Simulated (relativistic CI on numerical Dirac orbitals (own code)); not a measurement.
**Bk LXXIII: computed level list**

These numbers are calculated, not measured: Dirac-Coulomb-Breit CI, KLI orbitals optimised for each configuration, model QED (radiative potential, 1s self-energy scaled to tabulated hydrogen-like ionisation energies), unscaled Slater integrals (own radial code, finite nucleus).

CI space (outside the closed core [Ne]): 3s2 3p6 3d7, 3s2 3p5 3d8, 3s2 3p4 3d9, 3s 3p6 3d8, 3p6 3d9, 3s 3p5 3d9, 3s2 3p6 3d6 4s, 3s2 3p6 3d6 4p, 3s2 3p4 3d8 4s, 3s2 3p6 3d6 4d, 3s2 3p5 3d7 4s, 3s2 3p4 3d8 4p, 3s2 3p6 3d6 4f, 3s2 3p4 3d8 4d, 3s2 3p5 3d7 4p, 3s 3p5 3d8 4s, 3s2 3p6 3d5 4s2, 3s2 3p5 3d7 4d, 3s 3p5 3d8 4p, 3s2 3p6 3d5 4s 4p, 3s2 3p5 3d7 4f, 3s 3p6 3d7 4s, 3s2 3p6 3d6 5s, 3s 3p5 3d8 4d, 3s2 3p6 3d5 4s 4d, 3s2 3p5 3d6 4s2, 3s2 3p6 3d6 5p, 3p6 3d8 4s, 3s 3p6 3d7 4p, 3s2 3p6 3d6 5d, 3s2 3p6 3d6 5f, 3p6 3d8 4p, 3s 3p6 3d6 4s2, 3s2 3p5 3d7 5s. Levels of other configurations are missing.

The lowest level is 3s2 3p6 3d7 4F_9/2, with 52 % of that term; Hund's rules for 3s2 3p6 3d7 give 4F with J = 9/2, in agreement.

```tsv
No.	Configuration	Term	J	E (eV)	%	Next component (%)
1	3s2 3p6 3d7	4F	9/2	0.00	52	40 2G
2	3s2 3p6 3d7	2P	3/2	19.52	49	30 2D
3	3s2 3p6 3d7	2D	5/2	31.31	53	21 4P
4	3s2 3p6 3d7	4F	7/2	245.33	81	18 2G
5	3s2 3p6 3d7	4F	9/2	253.07	41	37 2H
6	3s2 3p6 3d7	4P	3/2	260.51	38	32 2D
7	3s2 3p6 3d7	4P	5/2	263.96	53	25 2D
8	3s2 3p6 3d7	2H	11/2	264.31	100	
9	3s2 3p6 3d7	2P	1/2	264.78	52	48 4P
10	3s2 3p6 3d7	2F	7/2	276.98	63	34 2G
11	3s2 3p6 3d7	2F	5/2	282.21	57	32 2D
12	3s2 3p6 3d7	2D	3/2	310.38	89	7 2P
13	3s2 3p6 3d7	4F	5/2	499.90	70	26 2D
14	3s2 3p6 3d7	4P	3/2	506.87	37	36 4F
15	3s2 3p6 3d7	2H	9/2	510.97	55	38 2G
16	3s2 3p6 3d7	4P	1/2	514.58	52	48 2P
17	3s2 3p6 3d7	2G	7/2	514.73	48	36 2F
18	3s2 3p6 3d7	2D	5/2	552.40	63	23 2F
19	3p5 3d8(3F)	4G°	11/2	741.54	86	14 2H°
20	3p5 3d8(1D)	2D°	5/2	758.69	55	18 2F°
21	3p5 3d8(1D)	2F°	7/2	760.71	53	39 4D°
22	3s2 3p6 3d7	2D	3/2	764.09	48	30 4F
23	3p5 3d8(3F)	4F°	9/2	768.08	56	37 2G°
24	3p5 3d8(1D)	2P°	1/2	786.57	56	28 2S°
25	3p5 3d8(3F)	2F°	7/2	806.10	43	41 4D°
26	3p5 3d8(1S)	2P°	3/2	808.36	60	14 4D°
27	3p5 3d8(3F)	2D°	5/2	810.05	57	17 2F°
28	3p5 3d8(1S)	2P°	3/2	823.51	45	27 2D°
29	3p5 3d8(3F)	4G°	9/2	997.43	64	23 2G°
30	3p5 3d8(3F)	4F°	7/2	1005.41	33	30 4D°
31	3p5 3d8(3P)	4P°	5/2	1022.30	47	22 4D°
32	3p5 3d8(3F)	2D°	3/2	1023.07	44	39 4D°
33	3p5 3d8(3F)	4D°	5/2	1023.40	49	30 2F°
34	3p5 3d8(3P)	2S°	1/2	1024.59	36	22 4P°
35	3p5 3d8(1G)	2H°	11/2	1025.04	86	14 4G°
36	3p5 3d8(1G)	2G°	7/2	1031.91	48	36 2F°
37	3p5 3d8(3P)	2D°	5/2	1045.28	34	34 4D°
38	3p5 3d8(1G)	2G°	7/2	1049.75	37	25 4F°
39	3p5 3d8(3P)	4S°	3/2	1052.96	40	25 2P°
40	3p5 3d8(1G)	2G°	9/2	1054.06	65	19 2H°
41	3p5 3d8(3P)	2D°	3/2	1067.63	55	16 4P°
42	3p5 3d8(1G)	2F°	5/2	1072.70	74	17 2D°
43	3p5 3d8(3P)	2P°	1/2	1075.01	66	26 4D°
44	3p5 3d8(3F)	4D°	3/2	1272.55	29	27 4F°
45	3p5 3d8(3F)	2G°	7/2	1283.73	37	29 2F°
```

Energies count from the lowest computed level; ° marks odd parity. Percentages are summed over parent terms; the parents shown are those of the largest component, closed shells are left out there.

The mean weight of the leading LS term, summed over parents, in these 45 levels is 55 %, and that of the leading jj configuration (from the same eigenvectors) 100 %, so jj coupling describes them better and the LS labels are nominal.

At this charge energies of transitions that change n are usually good to better than 1 %, and those within a shell (Δn = 0) to a few per cent.

LS names give the leading component of a level, which can be under half, so a name can repeat, a term be missing and a line seem to break the LS rules.

Time and hardware: the calculation behind this took 15 s (wall time) on one thread (processor not recorded).
